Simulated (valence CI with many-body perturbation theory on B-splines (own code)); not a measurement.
The numbers below are computed, except where a source is named.
## Energy levels of Mt XXVII

Level of theory: relativistic CI+MBPT: five valence electrons over a frozen Dirac-Fock core [Xe] 4f14 5d10, radial functions for each j: 7 s, 7 p, 7 d, 7 f, 4 g, 2 h, with the one-electron correlation potential Σ1 (screened to all orders), the two-electron term Σ2, the three-electron term Σ3, Breit, model QED; selected single and double excitations, second order for the rest (own B-spline code, finite nucleus).

No measured spectrum was set against this ion. As an estimate, large intervals hold to a few tenths of a per cent, small ones and those within an open d or f shell to about a per cent. Core correlation moves these levels by up to 28000 cm⁻¹, and in measured spectra 5 to 20 % of such shifts remained as error; rates that hang on mixing are uncertain with them. Among the levels kept, up to 400 cm⁻¹ of a level comes from second order outside the variational space, and about a tenth of that is noise between levels of different J, which matters for small intervals. The start configuration was taken from a lighter ion of the sequence.

Levels 1 to 45 of 48, with energies above the lowest level, (5f5/2^3 6s^2) J=9/2. "Leading %" is the weight of the configuration and term that name the level; weights of strongly mixed levels are sums over their largest components and can fall short. In the jj column 3d3/2^4 stands for four electrons in 3d with j = 3/2.

```tsv
No.	Configuration	Term	J	E (cm⁻¹)	Leading %	g	Leading jj
1	5f3 6s2	4I°	9/2	0.0	63	0.805	5f5/2^3 6s^2 (95 %)
2	5f4 6s	6I	7/2	13680	56	0.571	5f5/2^4 6s (83 %)
3	5f3 6s2	2D°	3/2	23846	41	0.785	5f5/2^3 6s^2 (95 %)
4	5f4 6s	6I	9/2	26369	35	0.919	5f5/2^4 6s (80 %)
5	5f4 6s	4F	3/2	37721	40	0.579	5f5/2^4 6s (92 %)
6	5f3 6s2	4G°	5/2	37772	43	0.786	5f5/2^3 6s^2 (86 %)
7	5f4 6s	4F	5/2	42078	23	1.168	5f5/2^4 6s (89 %)
8	5f3 6s2	4I°	11/2	47752	87	0.978	5f5/2^2 5f7/2 6s^2 (97 %)
9	5f4 6s	6I	11/2	59234	67	1.040	5f5/2^3 5f7/2 6s (85 %)
10	5f3 6s2	2G°	9/2	61748	35	1.003	5f5/2^2 5f7/2 6s^2 (94 %)
11	5f4 6s	6I	9/2	62627	46	0.937	5f5/2^3 5f7/2 6s (73 %)
12	5f4 6s	6F	1/2	67808	69	-0.420	5f5/2^3 5f7/2 6s (94 %)
13	5f3 6s2	4F°	5/2	69145	63	0.973	5f5/2^2 5f7/2 6s^2 (90 %)
14	5f3 6s2	2K°	13/2	69305	46	1.020	5f5/2^2 5f7/2 6s^2 (87 %)
15	5f3 6s2	4S°	3/2	69762	38	1.301	5f5/2^2 5f7/2 6s^2 (96 %)
16	5f4 6s	4G	7/2	70983	28	0.956	5f5/2^3 5f7/2 6s (84 %)
17	5f3 6s2	2G°	7/2	71785	50	0.995	5f5/2^2 5f7/2 6s^2 (96 %)
18	5f5	4G°	5/2	71796	33	0.709	5f5/2^5 (79 %)
19	5f4 6s	6F	3/2	73292	39	0.739	5f5/2^3 5f7/2 6s (92 %)
20	5f4 6s	6I	13/2	74354	44	1.058	5f5/2^3 5f7/2 6s (78 %)
21	5f4 6s	6G	5/2	76214	42	0.902	5f5/2^3 5f7/2 6s (94 %)
22	5f4 6s	4P	1/2	79459	44	2.606	5f5/2^4 6s (85 %)
23	5f3 6s2	4G°	7/2	80288	53	1.070	5f5/2^2 5f7/2 6s^2 (89 %)
24	5f4 6s	4I	9/2	80674	43	1.010	5f5/2^3 5f7/2 6s (96 %)
25	5f4 6s	4K	15/2	81043	33	1.061	5f5/2^3 5f7/2 6s (86 %)
26	5f4 6s	6F	7/2	81156	37	1.280	5f5/2^3 5f7/2 6s (90 %)
27	5f3 6s2	2K°	15/2	81751	42	1.039	5f5/2^2 5f7/2 6s^2 (88 %)
28	5f4 6s	6S	5/2	83259	28	1.497	5f5/2^3 5f7/2 6s (88 %)
29	5f4 6s	4K	11/2	84171	47	0.900	5f5/2^3 5f7/2 6s (92 %)
30	5f4 6s	4K	17/2	87596	29	1.098	5f5/2^3 5f7/2 6s (87 %)
31	5f3 6s2	4D°	5/2	88814	38	1.113	5f5/2^2 5f7/2 6s^2 (91 %)
32	5f3 6s2	4D°	1/2	89067	60	0.240	5f5/2^2 5f7/2 6s^2 (95 %)
33	5f3 6s2	4D°	3/2	89168	42	1.063	5f5/2^2 5f7/2 6s^2 (89 %)
34	5f4 6s	4L	13/2	90799	41	0.931	5f5/2^3 5f7/2 6s (87 %)
35	5f3 6s2	2H°	11/2	90995	40	1.049	5f5/2^2 5f7/2 6s^2 (92 %)
36	5f4 6s	2G	7/2	91938	33	0.967	5f5/2^3 5f7/2 6s (83 %)
37	5f4 6s	4F	3/2	92910	34	0.589	5f5/2^3 5f7/2 6s (91 %)
38	5f4 6s	4M	15/2	93301	36	0.954	5f5/2^3 5f7/2 6s (93 %)
39	5f4 6s	4G	5/2	96190	40	0.910	5f5/2^3 5f7/2 6s (90 %)
40	5f3 6s2	2H°	9/2	97386	30	1.098	5f5/2^2 5f7/2 6s^2 (77 %)
41	5f4 6s	2F	5/2	97391	29	1.006	5f5/2^3 5f7/2 6s (83 %)
42	5f4 6s	4G	11/2	97462	27	1.180	5f5/2^3 5f7/2 6s (79 %)
43	5f4 6s	4F	3/2	100690	20	1.204	5f5/2^3 5f7/2 6s (92 %)
44	5f4 6s	6F	9/2	103380	16	1.139	5f5/2^3 5f7/2 6s (83 %)
45	5f4 6s	4I	9/2	104240	18	1.099	5f5/2^3 5f7/2 6s (78 %)
```

Where two levels of one J and parity lie close, their mixing, g and order are uncertain.

The ionisation energy to 5f3 6s 5I°_4 of the next ion comes out as 671.13 eV. All 48 levels together are meant to be complete up to 112150 cm⁻¹.

The calculation behind this took 27 min of wall time on one thread of Arm Neoverse V1. The host was shared, so the time is rough.
